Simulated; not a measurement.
Results of a calculation; reference values are marked as such.
Species: Ac8+. Configuration: [Hg] 6p1. Code: a radial shooting solver on a logarithmic mesh with Libxc functionals. Model: scalar-relativistic Kohn-Sham, LDA (Slater exchange, VWN5 correlation), spin-polarised, spherical densities, finite nucleus; open shells are filled with parallel spins first (spin-orbit coupling, left out, can overturn this in heavy ions); Fermi nuclear charge, rms radius 5.6697 fm.

Unscreened Slater integrals over Kohn-Sham orbitals (cm^-1). They are taken over the spin-up orbitals. Empty in this configuration: 5f.

\begin{tabular}{lr}
integral & value \\ \hline
F0(6p,6p) & 115680 \\
F2(6p,6p) & 64065 \\
F0(6p,6s) & 122930 \\
G1(6p,6s) & 79330 \\
F0(6p,5d) & 137900 \\
F2(6p,5d) & 50806 \\
G1(6p,5d) & 16298 \\
G3(6p,5d) & 15721 \\
F0(6p,5p) & 141650 \\
F2(6p,5p) & 44273 \\
G0(6p,5p) & 8196.2 \\
G2(6p,5p) & 11399 \\
F0(6p,5f) & 126660 \\
F2(6p,5f) & 61074 \\
G2(6p,5f) & 41777 \\
G4(6p,5f) & 31559 \\
F0(6s,6s) & 132700 \\
F0(6s,5d) & 153950 \\
G2(6s,5d) & 28805 \\
F0(6s,5p) & 158930 \\
G1(6s,5p) & 14989 \\
F0(6s,5f) & 138350 \\
G3(6s,5f) & 47588 \\
F0(5d,5d) & 208610 \\
F2(5d,5d) & 110950 \\
F4(5d,5d) & 75528 \\
F0(5d,5p) & 224560 \\
F2(5d,5p) & 117310 \\
G1(5d,5p) & 145920 \\
G3(5d,5p) & 91969 \\
F0(5d,5f) & 169310 \\
F2(5d,5f) & 81272 \\
F4(5d,5f) & 52281 \\
G1(5d,5f) & 95434 \\
G3(5d,5f) & 59091 \\
G5(5d,5f) & 42183 \\
F0(5p,5p) & 245980 \\
F2(5p,5p) & 132870 \\
F0(5p,5f) & 176760 \\
F2(5p,5f) & 76367 \\
G2(5p,5f) & 59072 \\
G4(5p,5f) & 40212 \\
F0(5f,5f) & 147220 \\
F2(5f,5f) & 76217 \\
F4(5f,5f) & 50445 \\
F6(5f,5f) & 37231 \\
\end{tabular}

Derived for the open shells (J is the average intra-shell exchange parameter used in DFT+U). 6p: J = F2/5 = 12810 cm^-1.

Cost: the run behind this needed 0.27 s of wall time on one thread (processor not recorded).
